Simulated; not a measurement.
A set of 12 reactions (silylene extrusion), with CCSD(T)/CBS values in kJ/mol:

| reaction | ΔE |
| --- | --- |
| `O=C([SiH3])S[SiH3]` → `O=CS[SiH3]` + `[SiH2]` | 225.8 |
| `CC(F)=C=C[SiH3]` → `C=C=C(C)F` + `[SiH2]` | 243.0 |
| `O[SiH2][Si](O)(F)F` → `O[SiH2]F` + `O[Si]F` | 123.0 |
| `C[Si](O)(F)[AlH][OH]` → `[CH3][AlH][OH]` + `O[Si]F` | 127.4 |
| `C=C[Si](Cl)(CC)CC` → `CC[Si]CC` + `C=CCl` | 412.7 |
| `BN[SiH2]C` → `BNC` + `[SiH2]` | 351.6 |
| `B[SiH](N)Cl` → BH₃ + `N[Si]Cl` | 101.6 |
| `C[SiH](N)S` → CH₄ + `N[Si]S` | 114.3 |
| `N[SiH2]I` → HI + `N[SiH]` | 255.5 |
| `F[SiH](Cl)S[SiH2]Cl` → `F[Si]Cl` + `S[SiH2]Cl` | 211.5 |
| `CO[SiH2]CF` → `COCF` + `[SiH2]` | 337.9 |
| `C=CC([SiH3])=S` → `C=CC=S` + `[SiH2]` | 219.0 |

Computed with an electronic-structure code on PBE0-D4/def2-TZVP structures; ΔE is electronic, products minus reactants. CBS: MP2 limit from def2 TZ/QZ plus the TZ coupled-cluster correction, frozen cores. This one scheme is used for every species. DFT in def2-TZVPP. B3LYP here is the variant with VWN-RPA as its local correlation; programs differ in this. Elements past krypton have def2 core potentials. For I outer-core shells are correlated without core-valence functions, which leaves a few kJ/mol of doubt a bond. Each species was taken in one conformer, which may not be the lowest. Close contacts that the SMILES don't draw, and that count in the energies: Cl···B 2.18 Å in `B[SiH](N)Cl`.

(1) Give the mean, mean absolute and largest difference (level minus CCSD(T)/CBS, kJ/mol) for: PBE0-D4, ωB97X-V, ωB97M-V, B2PLYP, PBE0, B3LYP, HF/def2-TZVPP, MP2/def2-TZVPP, SCS-MP2/def2-TZVPP, CCSD/def2-TZVPP, CCSD(T)/def2-TZVPP, HF/def2-QZVPP, MP2/def2-QZVPP, HF/CBS(def2). (An estimate is asked.)

The largest T1 diagnostic in the set is 0.017, for `C=CC([SiH3])=S` (customary mark 0.02).

CCSD(T)/CBS is a level of theory with its own doubt, and the functionals carry their triple-zeta basis error, so these figures describe this set and don't rank the functionals.

## Answers

(1) The calculation gave: 
| level | mean | mean absolute | largest |
| --- | --- | --- | --- |
| PBE0-D4 | 9.3 | 9.3 | 24.6 |
| ωB97X-V | 7.1 | 7.1 | 9.7 |
| ωB97M-V | -8.2 | 8.2 | -17.5 |
| B2PLYP | -10.3 | 10.3 | -17.3 |
| PBE0 | 0.4 | 5.9 | 18.0 |
| B3LYP | -23.8 | 23.8 | -37.0 |
| HF/def2-TZVPP | -18.5 | 18.5 | -50.7 |
| MP2/def2-TZVPP | 10.6 | 10.6 | 16.5 |
| SCS-MP2/def2-TZVPP | -1.4 | 2.6 | -8.4 |
| CCSD/def2-TZVPP | -10.8 | 10.8 | -15.4 |
| CCSD(T)/def2-TZVPP | -7.5 | 7.5 | -14.2 |
| HF/def2-QZVPP | -18.2 | 18.2 | -51.2 |
| MP2/def2-QZVPP | 15.1 | 15.1 | 22.2 |
| HF/CBS(def2) | -18.1 | 18.1 | -51.3 |

Wall-clock times of runs on species here (2 to 21 atoms): PBE0-D4/def2-TZVPP single point (31 runs), 0.25 to 8 s each on 2 to 4 threads, plus one NVIDIA H100 GPU for 3 of the runs; wB97X-V/def2-TZVPP single point (31 runs), 0.7 to 16 s each on 2 to 4 threads, plus one NVIDIA H100 GPU for 3 of the runs; CCSD(T)/def2-TZVPP single point (31 runs), 0.35 s to 18 min each on 2 to 4 threads, plus one NVIDIA H100 GPU for 4 of the runs; PBE0-D4/def2-TZVP vibrational analysis (22 runs), 0.9 s to 4.3 min each on 2 to 4 threads. They ran on various AMD EPYC, Arm Neoverse and Intel Xeon processors (where recorded). Some hosts and some GPUs were shared, and the program was a development build.
